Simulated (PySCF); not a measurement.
C6H10O2.
Atom-mapped SMILES: `[CH3:1][CH2:2][C:3](=[O:4])[O:5][CH:6]1[CH2:7][CH2:8]1` (hydrogens: H9, H10, H11 on C1; H12, H13 on C2; H14 on C6; H15, H16 on C7; H17, H18 on C8)

Structure used (GFN2-xTB), in Å, numbered top down from 1:
```xyz
18
C6H10O2 angstrom
C     -3.1592   -0.4176    0.3751
C     -1.9630   -0.0532   -0.4950
C     -0.7445    0.2654    0.3435
O     -0.7653    0.7107    1.4601
O      0.3750   -0.0003   -0.3400
C      1.6128    0.2752    0.2810
C      2.7281    0.7402   -0.5997
C      2.7485   -0.6475   -0.0269
H     -4.0533   -0.5210   -0.2337
H     -2.9800   -1.3551    0.8955
H     -3.3233    0.3574    1.1190
H     -2.1876    0.8433   -1.0795
H     -1.7110   -0.8527   -1.1921
H      1.4938    0.6857    1.2765
H      3.4112    1.4773   -0.2085
H      2.5144    0.8431   -1.6517
H      3.4453   -0.8775    0.7636
H      2.5494   -1.4671   -0.6989
```

The calculation used PBE0/def2-SVPD in PySCF (dipole) on a GFN2-xTB geometry, gas phase.

Take the most abundant isotopes and a rigid rotor. The values belong to one conformer with, in the numbering `[CH3:1][CH2:2][C:3](=[O:4])[O:5][CH:6]1[CH2:7][CH2:8]1`, C1–C2–C3–O4 -28°, C2–C3–O5–C6 178°, C3–O5–C6–C7 -146°.

(1) Give the principal moments of inertia and the rotational constants in cm⁻¹.

(2) What kind of rotor is it?

(3) Is it planar, by Δ = Ic − Ia − Ib?

(4) Give the other two planar moments, Paa and Pbb, and the rms extents of the mass along the axes.

(5) List the rotational levels J(Ka,Kc) to J = 4 (MHz).

(6) Which types of transition are allowed, and where do some lines up to J = 5 fall?

(7) Estimate the classical rotational partition function at 10 K, 298.15 K and 500 K.

Results:

(1) Ia = 82.23, Ib = 510.05, Ic = 539.51 u·Å²; 505379 MHz·u·Å²/I gives 6146, 990.8 and 936.7 MHz, that is A = 0.20502, B = 0.03305, C = 0.03125 cm⁻¹.

(2) A near-prolate asymmetric top; Ray's κ = -0.979.

(3) Not planar: Δ = Ic − Ia − Ib = -52.77 u·Å². For a rigid frame Δ = −2 Σ m c², so Σ m c² = 26.38 u·Å² lies off the ab plane: 10.29 from hydrogen and 16.10 from heavier atoms. The atom farthest from that plane is 1.42 Å away.

(4) Paa = Σ m a² = (Ib + Ic − Ia)/2 = 483.67 and Pbb = Σ m b² = (Ia + Ic − Ib)/2 = 55.84 u·Å². With the mass M = 114.07 u, the rms extents √(P/M) along a, b and c are 2.06, 0.70, 0.48 Å.

(5) Above 0(0,0):
J = 1: 1(0,1) 1928, 1(1,1) 7083, 1(1,0) 7137
J = 2: 2(0,2) 5782, 2(1,2) 10884, 2(1,1) 11046, 2(2,1) 26513, 2(2,0) 26513
J = 3: 3(0,3) 11563, 3(1,3) 16585, 3(1,2) 16910, 3(2,2) 32295, 3(2,1) 32298, 3(3,1) 58208, 3(3,0) 58208
J = 4: 4(0,4) 19269, 4(1,4) 24187, 4(1,3) 24728, 4(2,3) 40005, 4(2,2) 40012, 4(3,2) 65919, 4(3,1) 65919, 4(4,1) 102196, 4(4,0) 102196

(6) The dipole components are |μa| = 0.87 D, |μb| = 1.81 D, |μc| = 0.08 D. The squared components, which scale the intensities, stand as 0.23 : 1.00 : 0.00 (a : b : c). Some lines, for components of 0.1 D or more:

```
type  branch         J(Ka,Kc)    MHz  lower level (cm⁻¹)
   b       Q  2(1,1) ← 2(0,2)   5264               0.193
   a       R  3(1,2) ← 2(1,1)   5864               0.368
   a       R  4(3,1) ← 3(3,0)   7711               1.942
   b       R  2(1,2) ← 1(0,1)   8957               0.064
   a       R  5(1,5) ← 4(1,4)   9501               0.807
   a       R  5(1,4) ← 4(1,3)   9771               0.825
   b       R  3(1,3) ← 2(0,2)  10803               0.193
   b       Q  4(2,3) ← 4(1,4)  15819               0.807
   b       R  2(2,0) ← 1(1,1)  19430               0.236
   b       R  4(2,2) ← 3(1,3)  23426               0.553
   b       Q  4(3,1) ← 4(2,2)  25908               1.335
   b       Q  3(3,0) ← 3(2,1)  25911               1.077
   b       Q  4(3,2) ← 4(2,3)  25914               1.334
   b       Q  5(3,3) ← 5(2,4)  25916               1.656
   b       Q  5(5,1) ← 5(4,2)  46642               3.730
```

(7) Point group C1, symmetry number σ = 1; q = (√π/σ)·√((kT/h)³/(ABC)), k/h = 20836.6 MHz/K: 2230 at 10 K, 363000 at 298.15 K, 789000 at 500 K.

GFN2-xTB frequencies: not computed here. No vibrational averaging or centrifugal distortion is included, and the geometry carries the error of its method. A rigid rotor knows nothing of internal rotation, which can split or shift real lines.

Run time: the TDDFT PBE0/def2-SVPD run behind this (18 atoms in its input) took 54 s (wall time) on one thread of Arm Neoverse V1, with a peak memory of 0.94 GiB. The host was shared with other jobs, which can slow a run.
